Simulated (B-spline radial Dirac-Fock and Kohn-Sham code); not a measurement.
# Photoemission from Mc at 5990 eV, detector at θ = 54.7°, φ = 180°

System: the Mc atom, configuration [Rn] 5f14 6d10 7s2 7p3 (predicted ground configuration). The computed values come from a radial finite-basis atomic code: Dirac-Hartree-Slater photoionisation with a Latter tail; cross sections with all multipoles, angular parameters from the dipole term and its interference with E2. Thresholds are orbital energies of the model. For linearly polarised light dσ/dΩ = σ/(4π) [1 + β P₂(cos θ) + (δ + γ cos²θ) sin θ cos φ], with θ from the polarisation vector and φ the angle between the beam and the projection of the electron momentum on the plane normal to the polarisation. The dipole factor is 1 + βP₂ and the non-dipole term is the rest of the bracket. Open shells are filled statistically over j.

```
subshell  threshold (eV)  σ (kb)     β      γ       δ  dipole factor  non-dipole term  dσ/dΩ (kb/sr)
      4s          3365.6    4.38  0.77   1.43   0.008          1.001           -0.397          0.210
   4p1/2          3121.7    4.13  1.25   1.35  -0.058          1.001           -0.321          0.224
   4p3/2          2224.9    19.3  1.24   0.18  -0.010          1.001           -0.041           1.48
   4d3/2          1834.8    23.7  1.14  -0.08   0.041          1.001           -0.013           1.86
   4d5/2          1693.8    31.7  1.38   0.03   0.032          1.001           -0.034           2.44
   4f5/2          1181.7    16.4  1.10   0.67   0.171          1.001           -0.322          0.883
   4f7/2          1139.6    19.6  1.07   0.73   0.172          1.001           -0.340           1.03
      5s           908.3    1.57  0.96   1.14  -0.006          1.001           -0.306         0.0869
   5p1/2           795.6    1.58  1.54   0.70  -0.066          1.001           -0.137          0.108
   5p3/2           532.3    5.79  1.39   0.06  -0.012          1.001           -0.008          0.458
   5d3/2           364.8    5.93  1.29   0.02   0.048          1.001           -0.044          0.452
   5d5/2           328.0    7.80  1.45   0.16   0.034          1.001           -0.072          0.577
   5f5/2           127.5    3.20  1.13   0.76   0.160          1.001           -0.339          0.169
   5f7/2           119.1    3.81  1.08   0.82   0.162          1.001           -0.357          0.195
      6s           183.9   0.433  1.01   1.05  -0.009          1.001           -0.280         0.0248
   6p1/2           140.8   0.406  1.59   0.57  -0.061          1.001           -0.105         0.0289
   6p3/2           80.82    1.25  1.42   0.04  -0.011          1.001           -0.003         0.0994
   6d3/2           29.34   0.889  1.32   0.04   0.050          1.001           -0.051         0.0672
   6d5/2           23.94    1.10  1.46   0.19   0.035          1.001           -0.080         0.0805
      7s           21.17  0.0704  1.02   1.03  -0.009          1.001           -0.274        0.00407
   7p1/2           10.99  0.0245  1.60   0.54  -0.060          1.001           -0.100        0.00176
   7p3/2            5.09  0.0455  1.43   0.04  -0.011          1.001           -0.003        0.00362
```
